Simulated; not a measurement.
Isolated molecules relaxed with PBE0-D4/def2-TZVP; ΔE leaves out vibrations. CCSD(T)/CBS is the MP2 limit (def2-TZVPP, def2-QZVPP) plus CCSD(T) − MP2 in def2-TZVPP, frozen cores. DFT in def2-TZVPP. HSE06 is defined as in plane-wave codes.

Consider the cleavage of the Al–Si bond: `[AlH2][SiH]1C[SiH2]1` + `C[NH][AlH2]` → `C[N]([AlH2])[AlH2]` + `C1[SiH2][SiH2]1`.

(1) Is it downhill or uphill in electronic energy at CCSD(T)/CBS, and by how much? (Estimate.)

(2) What do these levels give: PBE-D4, BHLYP-D4, r2SCAN0, HSE06, CAM-B3LYP, LC-ωPBE, HF/def2-SVP, CCSD(T)/def2-SVP, CCSD(T)/def2-TZVPP, HF/def2-QZVPP, MP2/def2-QZVPP, MP2/CBS(def2)? (Estimate.)

(3) What do rigid-rotor, harmonic-oscillator terms from PBE0-D4/def2-TZVP frequencies (298.15 K, 1 bar) make of the CCSD(T)/CBS value? (An estimate is asked.)

Largest T1 diagnostic among the species: 0.015.

## Answers

(1) Computed: Downhill: ΔE = -7.7 kcal/mol.

(2) The calculation gave: PBE-D4 -1.6, BHLYP-D4 -11.0, r2SCAN0 -6.4, HSE06 -3.6, CAM-B3LYP -11.3, LC-ωPBE -8.3, HF/def2-SVP -16.9, CCSD(T)/def2-SVP -9.5, CCSD(T)/def2-TZVPP -8.0, HF/def2-QZVPP -16.6, MP2/def2-QZVPP -9.4, MP2/CBS(def2) -9.2 kcal/mol.

(3) Computed: ΔZPE = -2.4 kcal/mol, ΔH = -9.9 kcal/mol, ΔS = 9 J/(mol·K), ΔG = -10.5 kcal/mol. Modes under 50 cm⁻¹ make the entropy rough.

From r2SCAN to r2SCAN0 (25 % exact exchange), in def2-TZVPP and without D4, ΔE moves by −1.0 kcal/mol. Leaving LDA and LC-ωPBE aside and taking each functional with its dispersion term where it has one, the values, not all of them listed here, spread over 9.5 kcal/mol, from CAM-B3LYP-D4 to PBE-D4.

Wall-clock times of runs on species here (9 to 11 atoms): CCSD(T)/def2-SVP single point (4 runs), 1.5 to 6.5 s each; PBE0-D4/def2-TZVPP single point (4 runs), 2.5 to 9 s each; PBE0-D4/def2-TZVP relaxation (4 runs), 17 to 55 s each; CCSD(T)/def2-TZVPP single point (4 runs), 20 s to 8.2 min each. They ran on 2 threads of various AMD EPYC, Arm Neoverse and Intel Xeon processors (where recorded). Some hosts were shared, and the program was a development build.
